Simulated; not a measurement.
## Br⁻ ··· CH3NO

The pair of Br⁻ (SMILES [Br-], atom 1) and CH3NO (SMILES NC=O, atoms 2–7), both closed shells, in one local arrangement (a lower one may exist), relaxed at PBE0-D4/def2-TZVPD:

Br1  (-0.388, 0.138, -3.147)
N2  (-0.460, 0.197, 0.146)
C3  (0.556, -0.228, 0.892)
O4  (0.604, -0.241, 2.115)
H5  (-1.284, 0.545, 0.608)
H6  (-0.429, 0.175, -0.888)
H7  (1.400, -0.587, 0.274)
(Å)

Basis: def2-TZVPPD, with def2-QZVPPD for the basis limit; cores frozen in the correlated methods. Filled d shells of the heavier atoms are correlated. The def2 sets are not built for correlating such inner shells, so the correlated values are less sure here. B3LYP uses VWN-RPA correlation. Extrapolation: Hartree–Fock as exp(−7.88 √X), correlation as X^−2.97. Interaction energies count from these two fragments, frozen as in the pair, with the counterpoise correction; negative means bound.

What is the interaction energy by CCSD(T) at an estimated basis limit (MP2 extrapolated from triple and quadruple zeta, plus CCSD(T) − MP2 in triple zeta)? (An estimate is asked for; the value comes from the calculation.)

The calculation gives: -20.89 kcal/mol. Hartree–Fock alone gives -17.06 kcal/mol at the basis limit. It counts from the two fragments frozen as in the pair.

The same quantity by other methods in triple zeta, and each one's difference from that estimate:
```tsv
method	E_int (kcal/mol)	difference
PBE-D4	-21.39	-0.50
revPBE-D4	-20.74	0.15
BLYP-D4	-20.33	0.56
r2SCAN-D4	-21.01	-0.12
B97M-V	-20.08	0.81
PBE0-D4	-21.45	-0.56
B3LYP-D4	-20.77	0.12
HSE06-D4	-21.46	-0.57
wB97X-V	-20.54	0.35
wB97M-V	-20.44	0.46
B2PLYP	-19.57	1.32
HF	-17.02	3.87
MP2	-20.10	0.79
CCSD	-19.29	1.60
CCSD(T)	-19.78	1.11
```
Differences are method less estimate.

Which atoms make the shortest contact between the fragments?

Br1 and H6, 2.26 Å apart.

Energy to bend the free fragments (PBE0-D4 minima) into their shapes in the pair, CCSD(T)/def2-TZVPPD: CH3NO 0.99 kcal/mol. This must be added to the interaction energy to get the binding energy from relaxed fragments.

Basis-set superposition shift (counterpoise-corrected less uncorrected): CCSD(T) 1.54; MP2 1.49; HF 0.13; PBE0-D4 0.17; wB97M-V 0.15 kcal/mol.

No T1 diagnostic of these runs exceeds 0.018.

For scale, one of the runs: CCSD(T)/def2-TZVPPD, 222 basis functions, launched by `dft run in.yaml --threads 4 --pin off --events-out ev --progress --plain --max-ram 9574MiB`. The run took 2.2 min on 4 CPU threads of an Arm Neoverse V1 (shared host), with 3.7 GiB of host memory at its peak.
